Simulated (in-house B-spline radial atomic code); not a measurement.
Ionisation energies along the 46-electron series, configuration [Kr] 4d10, as differences of self-consistent energies. Dirac energy differences include first-order Breit, QED and recoil terms. NIST's values go from ground level to ground level; the uncertainty of those that are theory runs from under 0.1 % in few-electron ions to several per cent in heavy many-electron ones. Computed with an all-electron radial atomic-structure program (B-spline basis): Dirac-Hartree-Fock, average of the configuration, finite nuclei.

For ions that NIST doesn't list, the configuration is carried over from the isoelectronic series.

```tsv
ion	configuration after	ionisation energy (eV)	IE/(q+1)² (eV)	Breit and QED recoil part (eV)	tabulated value (eV)	computed minus tabulated (eV)
Es53+	[Kr] 4d9	3326.0	1.1406	-2.7835	3294	32
Fm54+	[Kr] 4d9	3436.8	1.1361	-2.9234	3403	34
Md55+	[Kr] 4d9	3549.5	1.1319	-3.0679	3513	37
No56+	[Kr] 4d9	3664.0	1.1277	-3.217	3627	37
Lr57+	[Kr] 4d9	3780.3	1.1238	-3.3708	3741	39
Rf58+	[Kr] 4d9	3898.5	1.1199	-3.5294	3857	41
Db59+	[Kr] 4d9	?	?	?	?	?
Sg60+	[Kr] 4d9	?	?	?	?	?
Bh61+	[Kr] 4d9	4263.8	1.1092	-4.0344	4216	48
Hs62+	[Kr] 4d9	4389.2	1.1059	-4.2129	4339	50
Mt63+	[Kr] 4d9	4516.5	1.1027	-4.3966	4464	52
Ds64+	[Kr] 4d9	4645.6	1.0995	-4.5854	4590	56
Rg65+	[Kr] 4d9	4776.5	1.0965	-4.7795	-	-
Cn66+	[Kr] 4d9	4909.3	1.0936	-4.9789	-	-
Fl68+	[Kr] 4d9	5180.4	1.0881	-5.3933	-	-
Mc69+	[Kr] 4d9	5318.7	1.0854	-5.6084	-	-
Lv70+	[Kr] 4d9	5458.8	1.0829	-5.8288	-	-
Ts71+	[Kr] 4d9	?	?	?	-	-
Og72+	[Kr] 4d9	5744.7	1.078	-6.286	-	-
```

(1) Fill in the row of Db59+.

(2) Fill in the row of Sg60+.

(3) Fill in the row of Ts71+.

Where a p, d or f electron is removed, the computed value is a mean over both j, so it misses the tabulated one by a part of the spin-orbit splitting; averaging over terms and missing correlation add to the gap, relatively most at low charge.

Answers

(1) ionisation energy (eV): 4018.4; IE/(q+1)² (eV): 1.1162; Breit and QED recoil part (eV): -3.6928; tabulated value (eV): 3975; computed minus tabulated (eV): 43.

(2) ionisation energy (eV): 4140.2; IE/(q+1)² (eV): 1.1127; Breit and QED recoil part (eV): -3.8611; tabulated value (eV): 4095; computed minus tabulated (eV): 45.

(3) ionisation energy (eV): 5600.8; IE/(q+1)² (eV): 1.0804; Breit and QED recoil part (eV): -6.0547.

Timing: 38 timed runs behind this needed 0.42 to 2 s of wall time each (median 0.69 s), on one thread (processor not recorded).
